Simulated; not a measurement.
Rf+, 103 electrons, occupied as [Rn] 5f14 6d0.5 7s2 7p0.5 (fractional occupations, a model configuration).

Calculated with a radial shooting solver on a logarithmic mesh with Libxc functionals: Dirac Kohn-Sham, PBEsol, spin-unpolarised, spherical densities, finite nucleus; open shells fill j = l - 1/2 first; Fermi nuclear charge, rms radius 5.95 fm (estimated from 0.836 A^(1/3) + 0.57 fm).

Energy parts (eV):
total: -1053185.81
kinetic: 1396898.21
electron-nucleus: -2817935.58
Hartree: 384081.56
exchange-correlation: -16229.99

Orbitals (lengths in bohr, moments of r in powers of bohr; r(max) is where P^2 peaks; r(90%) holds 90 % of the orbital's charge):
orbital  occ.  eigenvalue (eV)    r(max)  r(90%)      <r>   <1/r>
1s1/2       2        -157082.5  0.006359  0.0212  0.01125   155.7
2s1/2       2        -30825.51   0.03979  0.0741  0.04626   40.67
2p1/2       2        -29918.95   0.02713  0.0632  0.03663   40.86
2p3/2       4        -22731.08   0.03777  0.0792  0.04864   26.31
3s1/2       2        -8080.997    0.1134   0.180   0.1214   14.52
3p1/2       2        -7650.345    0.1039   0.172   0.1130   14.48
3p3/2       4        -5942.261    0.1247   0.202   0.1344   10.61
3d3/2       4        -5265.612   0.09487   0.179   0.1151   10.51
3d5/2       6        -4948.200    0.1002   0.187   0.1211   9.847
4s1/2       2        -2207.860    0.2511   0.375   0.2613   6.222
4p1/2       2        -2003.456    0.2457   0.374   0.2576   6.125
4p3/2       4        -1531.607    0.2846   0.429   0.2978   4.801
4d3/2       4        -1210.337    0.2709   0.429   0.2904   4.631
4d5/2       6        -1128.682    0.2813   0.445   0.3016   4.395
4f5/2       6        -705.3015    0.2329   0.433   0.2827   4.168
4f7/2       8        -682.0972    0.2373   0.440   0.2880   4.079
5s1/2       2        -529.8337    0.5064   0.741   0.5259   2.847
5p1/2       2        -442.8502    0.5144   0.765   0.5389   2.738
5p3/2       4        -316.1320    0.5905   0.884   0.6223   2.223
5d3/2       4        -189.0827    0.6197   0.976   0.6732   2.007
5d5/2       6        -170.5839    0.6429    1.02   0.7009   1.909
6s1/2       2         -86.2683     1.049    1.62    1.143   1.192
6p1/2       2         -59.1168     1.125    1.81    1.257   1.070
6p3/2       4         -38.4642     1.341    2.21    1.526  0.8479
5f5/2       6         -28.4118    0.7356    1.45   0.9271   1.428
5f7/2       8         -25.4206    0.7514    1.51   0.9566   1.385
7s1/2       2         -13.1073     2.635    4.31    2.993  0.4211
6d3/2     0.5         -10.9724     1.796    3.56    2.303  0.5564
6d5/2       0          -9.8006     1.916    3.81    2.467  0.5168
7p1/2     0.5          -8.2503     3.159    5.31    3.641  0.3429
7p3/2       0          -6.3043     3.792    6.33    4.352  0.2852

The highest occupied level is 7p1/2 at -8.250 eV. The configuration is held as typed, so some empty levels lie below it. Summed over all electrons, <r^2> = 74.43 bohr^2, which gives a Langevin (diamagnetic) susceptibility term of -59 x 10^-6 cm^3/mol. The electron density at the nucleus is 1.716e+07 e/bohr^3. The density falls to 0.001 e/bohr^3 at r = 4.68 bohr.

The run behind this took 0.34 s of wall time on one thread (processor not recorded).
